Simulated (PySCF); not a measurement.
PySCF input:

```python
from pyscf import gto, scf, dft

mol = gto.M(
    atom='''
    C    -2.37130481    0.24005937   -0.13574572
    C    -0.94002001    0.37207793    0.39622560
    C     0.11087895   -0.31149729   -0.48165021
    S     1.81930045   -0.15814887    0.14644682
    H    -2.66405344   -0.81183204   -0.21758690
    H    -3.10164373    0.73813505    0.51175033
    H    -2.46062372    0.67894364   -1.13488435
    H    -0.66952809    1.42803663    0.49390176
    H    -0.87125586   -0.05026678    1.40352482
    H     0.03182523    0.11439454   -1.49336930
    H    -0.17085234   -1.37086923   -0.57946342
    ''',
    basis='def2-tzvpd',
    charge=-1,
    spin=0,
    verbose=4,
)

mf = dft.RKS(mol, xc='tpssh').density_fit(auxbasis='def2-universal-jkfit')
mf.grids.level = 3
mf.conv_tol = 1e-9
mf.max_cycle = 100
mf.max_memory = 1500
mf.kernel()
if not mf.converged:
    mf = mf.newton()
    mf.kernel(mf.make_rdm1())
mf.analyze()
```

Which total energy does the run end on?

-516.83706 Eh (TPSSh/def2-TZVPD).
